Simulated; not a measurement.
The numbers below are computed, except where a source is named.
Fl, configuration [Rn] 5f14 6d10 7s1.5 7p2.5 (fractional occupations, a model configuration). Level of theory: Dirac Kohn-Sham, RPBE, spin-unpolarised, spherical densities, finite nucleus; open shells fill j = l - 1/2 first; Fermi nuclear charge, rms radius 6.1 fm (estimated from 0.836 A^(1/3) + 0.57 fm) (a radial shooting solver on a logarithmic mesh with Libxc functionals).

Spin-orbit splittings of the eigenvalues, e(l+1/2) - e(l-1/2), with zeta = 2 splitting/(2l+1) and mean radii in bohr:

| shell | occ. | splitting (eV) | zeta (eV) | <r> j=l-1/2 | <r> j=l+1/2 |
|---|---|---|---|---|---|
| 2p | 6 | 12010 | 8008 | 0.02992 | 0.04369 |
| 3p | 6 | 2913 | 1942 | 0.09524 | 0.1198 |
| 3d | 10 | 485.8 | 194.3 | 0.1020 | 0.1085 |
| 4p | 6 | 834.6 | 556.4 | 0.2170 | 0.2615 |
| 4d | 10 | 132.0 | 52.82 | 0.2527 | 0.2643 |
| 4f | 14 | 39.07 | 11.16 | 0.2434 | 0.2488 |
| 5p | 6 | 241.7 | 161.1 | 0.4438 | 0.5302 |
| 5d | 10 | 33.79 | 13.52 | 0.5584 | 0.5836 |
| 5f | 14 | 7.368 | 2.105 | 0.6666 | 0.6824 |
| 6p | 6 | 52.49 | 35.00 | 0.9401 | 1.167 |
| 6d | 10 | 4.298 | 1.719 | 1.490 | 1.605 |
| 7p | 2.5 | 3.858 | 2.572 | 2.743 | 4.296 |

The calculation behind this needed 0.3 s of wall time on one thread (processor not recorded).
